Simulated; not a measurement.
Gas-phase electronic energies from the program, PBE0-D4/def2-TZVP geometries. CCSD(T)/CBS adds triple-zeta CCSD(T) − MP2 to the extrapolated MP2 energy (def2 sets, frozen cores). Functionals use def2-TZVPP. B3LYP here is the variant with VWN-RPA as its local correlation; programs differ in this. Each species was taken in one conformer, which may not be the lowest.

`BC1=C(C)S1` + `CCN[SiH2]Cl` → `BN(CC)[SiH2]Cl` + `CC1=CS1`  (ligand exchange at a B–C bond)

| level | ΔE (kJ/mol) | difference from CCSD(T)/CBS |
| --- | --- | --- |
| r2SCAN-D4 | -38.0 | 28.0 |
| PBE0-D4 | -49.2 | 16.8 |
| B3LYP-D4 | -47.6 | 18.4 |
| ωB97X-V | -66.3 | -0.3 |
| ωB97M-V | -65.2 | 0.8 |
| PBE | -33.4 | 32.6 |
| r2SCAN | -37.3 | 28.7 |
| PBE0 | -47.0 | 19.0 |
| HF/def2-TZVPP | -63.6 | 2.4 |
| MP2/def2-TZVPP | -67.6 | -1.6 |
| SCS-MP2/def2-TZVPP | -70.2 | -4.2 |
| CCSD/def2-TZVPP | -70.4 | -4.4 |
| CCSD(T)/def2-TZVPP | -66.4 | -0.4 |
| MP2/def2-QZVPP | -67.5 | -1.5 |
| MP2/CBS(def2) | -67.2 | -1.2 |
| CCSD/CBS(def2) | -70.0 | -4.0 |
| CCSD(T)/CBS | -66.0 | 0 |

Largest T1 diagnostic among the species: 0.018.

From PBE to PBE0 (25 % exact exchange), in def2-TZVPP and without D4, ΔE moves by −13.6 kJ/mol. The D4 term adds −4.2 kJ/mol with B3LYP and −2.2 kJ/mol with PBE0; it sums over pairs of atoms, weighted by their polarisabilities, and B3LYP, whose exchange is more repulsive, gets the larger term.

CCSD(T)/CBS has its own doubt, a few kJ/mol and more with outer-core shells, so smaller differences from it don't rank the levels.

Wall times of runs on species here (8 to 15 atoms): PBE0-D4/def2-TZVPP single point (4 runs), 2 to 5.5 s each on 2 to 4 threads, plus one NVIDIA H100 GPU for one of the runs; PBE0-D4/def2-TZVP vibrational analysis (3 runs), 80 s to 3.8 min each on 2 to 4 threads. They ran on various AMD EPYC, Arm Neoverse and Intel Xeon processors. The hosts and some GPUs were shared, and the program was a development build.
